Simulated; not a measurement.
A set of 12 reactions (group exchange), with CCSD(T)/CBS values in kJ/mol:

```tsv
reaction	ΔE
`F[SiH](F)[Si](F)(F)F` + CH₄ → `C[SiH](F)F` + `F[SiH](F)F`	-44.4
`CCC(=O)CC(=O)CC` + CH₄ → `CCC(=O)CC` + `CCC=O`	39.1
`N=CC[SiH3]` + `[SnH4]` → `N=C[CH2][SnH3]` + SiH₄	0.8
`C[CH]([SiH3])[AlH][NH2]` + `CCl` → `[NH2][AlH][CH2]Cl` + `CC[SiH3]`	3.9
`[CH3][Al]([OH])[C](=N)N` + `C[SiH2]F` → `C[SiH2][Al]([CH3])[OH]` + `N=C(N)F`	178.1
`NC([SiH3])[SeH]` + `CBCl` → `CB(Cl)[SeH]` + `NC[SiH3]`	-116.2
`F[SiH2]N[SiH2]Cl` + `C=CCC(F)S` → `F[SiH2]C(F)S` + `C=CCN[SiH2]Cl`	135.3
`CBSCF` + `O[SiH2][SiH3]` → `CB[SiH](O)[SiH3]` + `FCS`	116.6
`CC1(C)BN1` + `BCBO` → `BCB(C)O` + `CC1BN1`	-39.8
`C[SeH]` + `C[O][GeH2][CH3]` → `C[O][GeH]([CH3])[SeH]` + CH₄	-126.9
`N[SiH](O)[Si](N)(O)O` + `C=CF` → `C=C[Si](N)(O)O` + `N[SiH](O)F`	-259.5
`[CH3][GeH3]` + `BO[SiH3]` → `BO[SiH2][GeH3]` + CH₄	-31.2
```

Computed with an electronic-structure code on PBE0-D4/def2-TZVP structures; ΔE is electronic, products minus reactants. CBS: MP2 limit from def2 TZ/QZ plus the TZ coupled-cluster correction, frozen cores. This one scheme is used for every species. DFT in def2-TZVPP. B3LYP here is the variant with VWN-RPA as its local correlation; programs differ in this. def2 core potentials past Kr. For Ge, Se, Sn outer-core shells are correlated without core-valence functions, which leaves a few kJ/mol of doubt a bond. Scalar relativity is left out up to krypton. One conformer a species, not always the lowest. Close contacts that the SMILES don't draw, and that count in the energies: Cl···Al 2.70 Å in `[NH2][AlH][CH2]Cl`.

Give the mean, mean absolute and largest difference (level minus CCSD(T)/CBS, kJ/mol) for: PBE-D4, r2SCAN-D4, B3LYP-D4, ωB97X-V, ωB97M-V, B2PLYP, PBE, r2SCAN, PBE0, B3LYP, CCSD/def2-TZVPP, CCSD(T)/def2-TZVPP, MP2/def2-QZVPP, HF/CBS(def2). (An estimate is asked.)

Computed: 
```json
{"level": "PBE-D4", "mean": "0.0", "mean absolute": "13.1", "largest": "44.3"}
{"level": "r2SCAN-D4", "mean": "-0.9", "mean absolute": "7.4", "largest": "-20.2"}
{"level": "B3LYP-D4", "mean": "0.7", "mean absolute": "6.5", "largest": "18.8"}
{"level": "ωB97X-V", "mean": "0.8", "mean absolute": "5.8", "largest": "-18.7"}
{"level": "ωB97M-V", "mean": "0.2", "mean absolute": "3.4", "largest": "9.1"}
{"level": "B2PLYP", "mean": "0.3", "mean absolute": "3.1", "largest": "5.0"}
{"level": "PBE", "mean": "-0.6", "mean absolute": "12.6", "largest": "42.8"}
{"level": "r2SCAN", "mean": "-1.1", "mean absolute": "7.0", "largest": "-20.4"}
{"level": "PBE0", "mean": "-1.5", "mean absolute": "9.4", "largest": "-32.6"}
{"level": "B3LYP", "mean": "-0.1", "mean absolute": "6.5", "largest": "16.5"}
{"level": "CCSD/def2-TZVPP", "mean": "-0.4", "mean absolute": "2.9", "largest": "-8.9"}
{"level": "CCSD(T)/def2-TZVPP", "mean": "0.1", "mean absolute": "1.9", "largest": "-9.5"}
{"level": "MP2/def2-QZVPP", "mean": "0.6", "mean absolute": "5.4", "largest": "-12.9"}
{"level": "HF/CBS(def2)", "mean": "-0.4", "mean absolute": "7.7", "largest": "-18.3"}
```

The largest T1 diagnostic in the set is 0.014, for `[CH3][Al]([OH])[C](=N)N` (customary mark 0.02).

CCSD(T)/CBS is a level of theory with its own doubt, and the functionals carry their triple-zeta basis error, so these figures describe this set and don't rank the functionals.

Wall times of runs on species here (5 to 21 atoms): PBE-D4/def2-TZVPP single point (45 runs), 0.3 to 23 s each on 2 to 4 threads, plus one NVIDIA H100 GPU for 7 of the runs; B3LYP-D4/def2-TZVPP single point (45 runs), 0.4 to 16 s each on 2 to 4 threads, plus one NVIDIA H100 GPU for 7 of the runs; B97M-V/def2-TZVPP single point (32 runs), 1 to 13 s each on 2 to 4 threads, plus one NVIDIA H100 GPU for 2 of the runs; CCSD(T)/def2-QZVPP single point (5 runs), 3.9 to 28 s each on 2 threads, plus one NVIDIA H100 GPU for 2 of the runs; PBE0-D4/def2-TZVP relaxation (45 runs), 0.85 s to 2 min each on 2 to 4 threads, plus one NVIDIA H100 GPU for 7 of the runs; PBE0-D4/def2-TZVP vibrational analysis (31 runs), 1.7 s to 4.7 min each on 2 to 4 threads, plus one NVIDIA H100 GPU for one of the runs. They ran on various AMD EPYC, Arm Neoverse and Intel Xeon processors (where recorded). Some hosts and some GPUs were shared with other jobs. The program was a development build.
